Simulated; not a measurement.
Results of a calculation; reference values are marked as such.
All-electron atom: Og II in [Rn] 5f14 6d10 7s2 7p(up 2.75, down 2.25) (fractional occupations, a model configuration).

Level of theory: scalar-relativistic Kohn-Sham, PBE, spin-polarised, spherical densities, finite nucleus; Fermi nuclear charge, rms radius 6.14 fm (estimated from 0.836 A^(1/3) + 0.57 fm) (a radial shooting solver on a logarithmic mesh with Libxc functionals).

Energy parts (eV):
part                       energy
total                 -1473680.41
kinetic                2056475.65
electron-nucleus      -4020937.40
Hartree                 511352.50
exchange-correlation    -20571.16

Orbitals (lengths in bohr, moments of r in powers of bohr; r(max) is where P^2 peaks):
| orbital | occ. | eigenvalue (eV) | r(max) | <r^2> | <1/r> |
|---|---|---|---|---|---|
| 1s up | 1 | -222701.4 | 0.004488 | 0.0001153 | 217.3 |
| 1s down | 1 | -222701.4 | 0.004488 | 0.0001153 | 217.3 |
| 2s up | 1 | -46635.60 | 0.03068 | 0.001664 | 51.20 |
| 2s down | 1 | -46635.59 | 0.03068 | 0.001664 | 51.20 |
| 2p up | 3 | -33546.67 | 0.02960 | 0.001858 | 33.78 |
| 2p down | 3 | -33546.67 | 0.02960 | 0.001858 | 33.78 |
| 3s up | 1 | -12681.75 | 0.08998 | 0.01098 | 17.90 |
| 3s down | 1 | -12681.75 | 0.08998 | 0.01098 | 17.90 |
| 3p up | 3 | -9216.908 | 0.1006 | 0.01390 | 13.26 |
| 3p down | 3 | -9216.904 | 0.1006 | 0.01390 | 13.26 |
| 3d up | 5 | -7349.448 | 0.08394 | 0.01202 | 11.78 |
| 3d down | 5 | -7349.444 | 0.08394 | 0.01202 | 11.78 |
| 4s up | 1 | -3741.853 | 0.2001 | 0.04896 | 7.769 |
| 4s down | 1 | -3741.847 | 0.2001 | 0.04896 | 7.769 |
| 4p up | 3 | -2623.795 | 0.2291 | 0.06463 | 6.068 |
| 4p down | 3 | -2623.790 | 0.2291 | 0.06463 | 6.068 |
| 4d up | 5 | -1915.344 | 0.2324 | 0.06998 | 5.389 |
| 4d down | 5 | -1915.338 | 0.2324 | 0.06998 | 5.389 |
| 4f up | 7 | -1288.130 | 0.1949 | 0.06240 | 5.008 |
| 4f down | 7 | -1288.125 | 0.1949 | 0.06240 | 5.008 |
| 5s up | 1 | -1041.605 | 0.3962 | 0.1851 | 3.700 |
| 5s down | 1 | -1041.594 | 0.3962 | 0.1851 | 3.700 |
| 5p up | 3 | -664.2291 | 0.4618 | 0.2563 | 2.938 |
| 5p down | 3 | -664.2195 | 0.4618 | 0.2563 | 2.938 |
| 5d up | 5 | -400.5190 | 0.5062 | 0.3238 | 2.519 |
| 5d down | 5 | -400.5073 | 0.5062 | 0.3238 | 2.519 |
| 6s up | 1 | -230.4184 | 0.7669 | 0.7161 | 1.741 |
| 6s down | 1 | -230.3921 | 0.7669 | 0.7161 | 1.741 |
| 5f up | 7 | -163.6142 | 0.5453 | 0.4301 | 2.113 |
| 5f down | 7 | -163.5985 | 0.5453 | 0.4301 | 2.113 |
| 6p up | 3 | -120.6588 | 0.9349 | 1.115 | 1.332 |
| 6p down | 3 | -120.6354 | 0.9349 | 1.115 | 1.332 |
| 6d up | 5 | -44.7488 | 1.147 | 1.903 | 1.001 |
| 6d down | 5 | -44.6833 | 1.147 | 1.898 | 1.002 |
| 7s up | 1 | -36.2827 | 1.613 | 3.530 | 0.7312 |
| 7s down | 1 | -36.0776 | 1.611 | 3.517 | 0.7331 |
| 7p up | 2.75 | -14.8630 | 2.220 | 7.336 | 0.4928 |
| 7p down | 2.25 | -14.5588 | 2.217 | 7.372 | 0.4924 |

The highest occupied level is 7p down at -14.559 eV. The electron density at the nucleus is 7.185e+07 e/bohr^3 (large components only). The density falls to 0.001 e/bohr^3 at r = 4.47 bohr.

Cost: the calculation behind this took 0.36 s of wall time on one thread of Intel Xeon Platinum 8375C. The host was shared, so the time is rough.
